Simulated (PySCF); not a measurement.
All values below come from PySCF with r2SCAN-D4/def2-TZVP.

```python
import json, numpy as np
from pyscf import gto, dft
from fastk import lowrank_exchange
atoms = """
N      1.936417     0.082266     0.427414
C      0.847016    -0.118899    -0.107312
C     -0.334300    -0.417068    -0.593827
N     -1.538879     0.295921    -0.323462
H      2.504872     0.803673    -0.027007
H     -0.394423    -1.193010    -1.349263
H     -2.249006    -0.327670     0.047179
H     -1.384773     1.028693     0.358636
"""
def scf(charge, spin, dm0=None):
    mol = gto.M(atom=atoms, basis='def2-tzvp', ecp={}, charge=charge, spin=spin, verbose=4, max_memory=3780)
    mf = dft.KS(mol, xc='r2scan').density_fit(auxbasis="def2-universal-jkfit")
    mf.disp = 'd4'
    mf.grids.level = 4
    mf.conv_tol = 1e-8
    mf.max_cycle = 60
    mf.kernel(dm0)
    if not mf.converged:
        mf = mf.newton().run(mf.mo_coeff, mf.mo_occ).undo_soscf()
    return mf
mf = scf(0, 0)
lowrank_exchange(mf)  # same exchange matrices as the stock routine, built faster for response steps
e, occ = np.ravel(mf.mo_energy), np.ravel(mf.mo_occ)
ev = 27.211386245988
occupied, empty = np.sort(e[occ > 0]) * ev, np.sort(e[occ == 0]) * ev
print("highest occupied levels (eV):", np.round(occupied[-6:], 3))
print("lowest empty levels (eV):", np.round(empty[:6], 3))
res = dict(converged=bool(mf.converged), energy=mf.e_tot, dispersion=float(mf.get_dispersion()) if mf.do_disp() else 0.0, nlc=bool(mf.do_nlc()), nao=mf.mol.nao, cycles=mf.cycles,
           occupied=occupied[-8:].tolist(), empty=empty[:8].tolist(), dipole=mf.dip_moment().tolist(), s2=float(mf.spin_square()[0]),
           mulliken=mf.mulliken_pop(verbose=3)[1].tolist(), meta_lowdin=mf.mulliken_meta(verbose=3)[1].tolist())
mf.grids = dft.gen_grid.Grids(mf.mol).set(level=2).build()  # coarser grid for the response steps
for singlet, n in ((True, 6), (False, 3)):
    td = mf.TDA(); td.singlet = singlet; td.nstates = n; td.conv_tol = 1e-4; td.kernel(); td.analyze(verbose=3)
    res["singlets" if singlet else "triplets"] = dict(e=(td.e * ev).tolist(), converged=np.ravel(td.converged).tolist(), f=td.oscillator_strength().tolist() if singlet else None)
dm = mf.make_rdm1()
res["vertical"] = []
for charge, spin in [(1, 1)]:
    ion = scf(charge, spin, np.array([dm / 2, dm / 2]) if dm.ndim == 2 else dm.sum(0))
    res["vertical"].append(dict(charge=charge, spin=spin, energy=ion.e_tot, converged=bool(ion.converged), s2=float(ion.spin_square()[0]), homo=float(np.ravel(ion.mo_energy)[np.ravel(ion.mo_occ) > 0].max() * ev)))
json.dump(res, open("result.json", "w"))
```

Output (fastk is a local helper that only speeds up exchange builds; the second block of atomic charges is the meta-Löwdin one):

```
nuclear repulsion = 103.674858533788
number of shells = 60
number of NR pGTOs = 216
number of NR cGTOs = 148
basis = def2-tzvp
ecp = {}

******** <class 'pyscf.df.df_jk.DFRKS'> ********
method = DFRKS
initial guess = minao
damping factor = 0
level_shift factor = 0
DIIS = <class 'pyscf.scf.diis.CDIIS'>
diis_start_cycle = 1
diis_space = 8
diis_damp = 0
SCF conv_tol = 1e-08
SCF conv_tol_grad = None
SCF max_cycles = 60
direct_scf = False
XC library pyscf.dft.libxc version 7.1.2
    S. Lehtola, C. Steigemann, M. J. T. Oliveira, and M. A. L. Marques,  SoftwareX 7, 1–5 (2018)
XC functionals = r2scan
    J. W. Furness, A. D. Kaplan, J. Ning, J. P. Perdew, and J. Sun,  J. Phys. Chem. Lett. 11, 8208–8215 (2020)
    J. W. Furness, A. D. Kaplan, J. Ning, J. P. Perdew, and J. Sun,  J. Phys. Chem. Lett. 11, 9248–9248 (2020)
    J. W. Furness, A. D. Kaplan, J. Ning, J. P. Perdew, and J. Sun,  J. Phys. Chem. Lett. 11, 8208–8215 (2020)
    J. W. Furness, A. D. Kaplan, J. Ning, J. P. Perdew, and J. Sun,  J. Phys. Chem. Lett. 11, 9248–9248 (2020)
radial grids:
    Treutler-Ahlrichs [JCP 102, 346 (1995); DOI:10.1063/1.469408] (M4) radial grids

becke partition: Becke, JCP 88, 2547 (1988); DOI:10.1063/1.454033
grids dens level: 4
symmetrized grids: False
small_rho_cutoff = 0
Initial guess from minao.
tot grids = 175800
Calc dispersion correction with DFTD4.
Parameters: xc=r2scan, atm=True
init E= -188.437077229194
  HOMO = -0.241987291679798  LUMO = -0.0982289510966936  gap/eV = 3.91186
cycle= 1 E= -187.978633606309  delta_E= 0.458  |g|= 0.437  |ddm|= 2.29
  HOMO = -0.11492207768935  LUMO = -0.000589458997318104  gap/eV = 3.11115
cycle= 2 E= -187.927400557521  delta_E= 0.0512  |g|= 0.663  |ddm|= 1.61
  HOMO = -0.168240664809986  LUMO = -0.0338699208476427  gap/eV = 3.65641
cycle= 3 E= -188.0196738201  delta_E= -0.0923  |g|= 0.134  |ddm|= 1.12
  HOMO = -0.178781573032943  LUMO = -0.0471613497419199  gap/eV = 3.58157
cycle= 4 E= -188.023748609457  delta_E= -0.00407  |g|= 0.0392  |ddm|= 0.113
  HOMO = -0.176711967607467  LUMO = -0.0456271838806686  gap/eV = 3.56700
cycle= 5 E= -188.023990424173  delta_E= -0.000242  |g|= 0.0235  |ddm|= 0.0384
  HOMO = -0.177069067425954  LUMO = -0.0445709250395794  gap/eV = 3.60546
cycle= 6 E= -188.024117811731  delta_E= -0.000127  |g|= 0.00594  |ddm|= 0.0258
  HOMO = -0.177182509706562  LUMO = -0.0450507746034035  gap/eV = 3.59549
cycle= 7 E= -188.024126197222  delta_E= -8.39e-06  |g|= 0.00192  |ddm|= 0.00626
  HOMO = -0.177255308733621  LUMO = -0.0450879678983256  gap/eV = 3.59646
cycle= 8 E= -188.024127108737  delta_E= -9.12e-07  |g|= 0.000325  |ddm|= 0.00169
  HOMO = -0.177272729678293  LUMO = -0.0450980819086411  gap/eV = 3.59666
cycle= 9 E= -188.024127130677  delta_E= -2.19e-08  |g|= 7.94e-05  |ddm|= 0.000691
  HOMO = -0.177275439646515  LUMO = -0.0451017518079766  gap/eV = 3.59663
cycle= 10 E= -188.024127132394  delta_E= -1.72e-09  |g|= 9.41e-06  |ddm|= 0.000112
  HOMO = -0.177274981893532  LUMO = -0.0451019904687655  gap/eV = 3.59661
Extra cycle  E= -188.024127132385  delta_E= 9.83e-12  |g|= 1.17e-05  |ddm|= 2.34e-05
converged SCF energy = -188.024127132385
highest occupied levels (eV): [-12.423 -11.068  -9.651  -8.562  -7.676  -4.824]
lowest empty levels (eV): [-1.227  0.607  1.208  1.855  2.55   3.212]
Calc dispersion correction with DFTD4.
Parameters: xc=r2scan, atm=True
Dipole moment(X, Y, Z, Debye): -0.79789,  0.51378, -0.12659
 ** Mulliken atomic charges  **
charge of    0N =     -0.31711
charge of    1C =      0.07256
charge of    2C =     -0.10557
charge of    3N =     -0.46896
charge of    4H =      0.23154
charge of    5H =      0.13878
charge of    6H =      0.23014
charge of    7H =      0.21862
 ** Mulliken atomic charges  **
charge of    0N =     -0.35348
charge of    1C =      0.12303
charge of    2C =     -0.16489
charge of    3N =     -0.46820
charge of    4H =      0.24702
charge of    5H =      0.14856
charge of    6H =      0.23539
charge of    7H =      0.23258
tot grids = 65888

******** <class 'pyscf.tdscf.rks.TDA'> for <class 'pyscf.df.df_jk.DFRKS'> ********
nstates = 6 singlet
deg_eia_thresh = 1.000e-03
wfnsym = None
conv_tol = 0.0001
eigh lindep = 1e-12
eigh level_shift = 0
eigh max_cycle = 100

Excitation energies (eV)
[3.69429704 5.8880639  6.41171103 6.6149587  7.06093958 7.32196043]

** Singlet excitation energies and oscillator strengths **
Excited State   1:      3.69430 eV    335.61 nm  f=0.0034
Excited State   2:      5.88806 eV    210.57 nm  f=0.0310
Excited State   3:      6.41171 eV    193.37 nm  f=0.0516
Excited State   4:      6.61496 eV    187.43 nm  f=0.0114
Excited State   5:      7.06094 eV    175.59 nm  f=0.2552
Excited State   6:      7.32196 eV    169.33 nm  f=0.0047

******** <class 'pyscf.tdscf.rks.TDA'> for <class 'pyscf.df.df_jk.DFRKS'> ********
nstates = 3 triplet
deg_eia_thresh = 1.000e-03
wfnsym = None
conv_tol = 0.0001
eigh lindep = 1e-12
eigh level_shift = 0
eigh max_cycle = 100

Excitation energies (eV)
[3.08982714 4.35278296 5.57584923]

** Triplet excitation energies and oscillator strengths **
Excited State   1:      3.08983 eV    401.27 nm  f=0.0000
Excited State   2:      4.35278 eV    284.84 nm  f=0.0000
Excited State   3:      5.57585 eV    222.36 nm  f=0.0000

nuclear repulsion = 103.674858533788
number of shells = 60
number of NR pGTOs = 216
number of NR cGTOs = 148
basis = def2-tzvp
ecp = {}

******** <class 'pyscf.df.df_jk.DFUKS'> ********
method = DFUKS
initial guess = minao
damping factor = 0
level_shift factor = 0
DIIS = <class 'pyscf.scf.diis.CDIIS'>
diis_start_cycle = 1
diis_space = 8
diis_damp = 0
SCF conv_tol = 1e-08
SCF conv_tol_grad = None
SCF max_cycles = 60
direct_scf = False
number electrons alpha = 15  beta = 14
XC library pyscf.dft.libxc version 7.1.2
    S. Lehtola, C. Steigemann, M. J. T. Oliveira, and M. A. L. Marques,  SoftwareX 7, 1–5 (2018)
XC functionals = r2scan
    J. W. Furness, A. D. Kaplan, J. Ning, J. P. Perdew, and J. Sun,  J. Phys. Chem. Lett. 11, 8208–8215 (2020)
    J. W. Furness, A. D. Kaplan, J. Ning, J. P. Perdew, and J. Sun,  J. Phys. Chem. Lett. 11, 9248–9248 (2020)
    J. W. Furness, A. D. Kaplan, J. Ning, J. P. Perdew, and J. Sun,  J. Phys. Chem. Lett. 11, 8208–8215 (2020)
    J. W. Furness, A. D. Kaplan, J. Ning, J. P. Perdew, and J. Sun,  J. Phys. Chem. Lett. 11, 9248–9248 (2020)
radial grids:
    Treutler-Ahlrichs [JCP 102, 346 (1995); DOI:10.1063/1.469408] (M4) radial grids

becke partition: Becke, JCP 88, 2547 (1988); DOI:10.1063/1.454033
grids dens level: 4
symmetrized grids: False
small_rho_cutoff = 0
tot grids = 175800
Calc dispersion correction with DFTD4.
Parameters: xc=r2scan, atm=True
init E= -188.023951373807
  alpha nocc = 15  HOMO = -0.177275867288209  LUMO = -0.0451014323366721
  beta  nocc = 14  HOMO = -0.28208913158133  LUMO = -0.177275867288209

WARN: HOMO -0.177275867288209 >= LUMO -0.177275867288209

cycle= 1 E= -187.696138781727  delta_E= 0.328  |g|= 0.229  |ddm|= 0.728
  alpha nocc = 15  HOMO = -0.524586919370584  LUMO = -0.347954290956814
  beta  nocc = 14  HOMO = -0.590653504577273  LUMO = -0.478764575031519
  HOMO = -0.524586919371  LUMO = -0.478764575032  gap/eV = 1.24689
cycle= 2 E= -187.678789834396  delta_E= 0.0173  |g|= 0.324  |ddm|= 0.616
  alpha nocc = 15  HOMO = -0.473406757032471  LUMO = -0.314670379234876
  beta  nocc = 14  HOMO = -0.534333682013546  LUMO = -0.425154010870735
  HOMO = -0.473406757032  LUMO = -0.425154010871  gap/eV = 1.31302
cycle= 3 E= -187.712748440534  delta_E= -0.034  |g|= 0.19  |ddm|= 0.282
  alpha nocc = 15  HOMO = -0.466995042829556  LUMO = -0.297725268121741
  beta  nocc = 14  HOMO = -0.528867179506097  LUMO = -0.416643879765662
  HOMO = -0.46699504283  LUMO = -0.416643879766  gap/eV = 1.37012
cycle= 4 E= -187.729778427406  delta_E= -0.017  |g|= 0.0291  |ddm|= 0.128
  alpha nocc = 15  HOMO = -0.463777962464132  LUMO = -0.293197581890777
  beta  nocc = 14  HOMO = -0.52399986305478  LUMO = -0.410121130693081
  HOMO = -0.463777962464  LUMO = -0.410121130693  gap/eV = 1.46008
cycle= 5 E= -187.730117986533  delta_E= -0.00034  |g|= 0.0136  |ddm|= 0.0254
  alpha nocc = 15  HOMO = -0.463946230222088  LUMO = -0.29480606751029
  beta  nocc = 14  HOMO = -0.522727673591024  LUMO = -0.409828623664655
  HOMO = -0.463946230222  LUMO = -0.409828623665  gap/eV = 1.47262
cycle= 6 E= -187.73018994428  delta_E= -7.2e-05  |g|= 0.00652  |ddm|= 0.0127
  alpha nocc = 15  HOMO = -0.464173732208277  LUMO = -0.294451850356662
  beta  nocc = 14  HOMO = -0.523078852001237  LUMO = -0.409661019887
  HOMO = -0.464173732208  LUMO = -0.409661019887  gap/eV = 1.48337
cycle= 7 E= -187.730205872227  delta_E= -1.59e-05  |g|= 0.00387  |ddm|= 0.00684
  alpha nocc = 15  HOMO = -0.464378466881772  LUMO = -0.294512483668395
  beta  nocc = 14  HOMO = -0.522992085334916  LUMO = -0.409675148450813
  HOMO = -0.464378466882  LUMO = -0.409675148451  gap/eV = 1.48855
cycle= 8 E= -187.73021335306  delta_E= -7.48e-06  |g|= 0.000929  |ddm|= 0.00306
  alpha nocc = 15  HOMO = -0.464452319677417  LUMO = -0.294622426145583
  beta  nocc = 14  HOMO = -0.523004558220084  LUMO = -0.409683833852593
  HOMO = -0.464452319677  LUMO = -0.409683833853  gap/eV = 1.49033
cycle= 9 E= -187.730214050716  delta_E= -6.98e-07  |g|= 0.000268  |ddm|= 0.000982
  alpha nocc = 15  HOMO = -0.464449497110525  LUMO = -0.2946258080792
  beta  nocc = 14  HOMO = -0.522962516408658  LUMO = -0.409664055670586
  HOMO = -0.464449497111  LUMO = -0.409664055671  gap/eV = 1.49079
cycle= 10 E= -187.730214226841  delta_E= -1.76e-07  |g|= 0.000138  |ddm|= 0.000603
  alpha nocc = 15  HOMO = -0.464450139216783  LUMO = -0.294631734635285
  beta  nocc = 14  HOMO = -0.522960037780646  LUMO = -0.409666979465111
  HOMO = -0.464450139217  LUMO = -0.409666979465  gap/eV = 1.49073
cycle= 11 E= -187.730214279022  delta_E= -5.22e-08  |g|= 7.84e-05  |ddm|= 0.000374
  alpha nocc = 15  HOMO = -0.464458564880442  LUMO = -0.29464802054159
  beta  nocc = 14  HOMO = -0.522963465085429  LUMO = -0.409676461971113
  HOMO = -0.46445856488  LUMO = -0.409676461971  gap/eV = 1.49070
cycle= 12 E= -187.730214291284  delta_E= -1.23e-08  |g|= 3.24e-05  |ddm|= 0.000194
  alpha nocc = 15  HOMO = -0.464451731279549  LUMO = -0.294643564076342
  beta  nocc = 14  HOMO = -0.522958023657036  LUMO = -0.409670728973335
  HOMO = -0.46445173128  LUMO = -0.409670728973  gap/eV = 1.49067
cycle= 13 E= -187.730214292927  delta_E= -1.64e-09  |g|= 1.38e-05  |ddm|= 7.39e-05
  alpha nocc = 15  HOMO = -0.464455469811693  LUMO = -0.29464786262616
  beta  nocc = 14  HOMO = -0.522959943306272  LUMO = -0.409673329971842
  HOMO = -0.464455469812  LUMO = -0.409673329972  gap/eV = 1.49070
Extra cycle  E= -187.730214292878  delta_E= 4.92e-11  |g|= 2.11e-05  |ddm|= 2.41e-05
converged SCF energy = -187.730214292878  <S^2> = 0.75452911  2S+1 = 2.004524
```

Cost: around 5 core-minutes (rough).
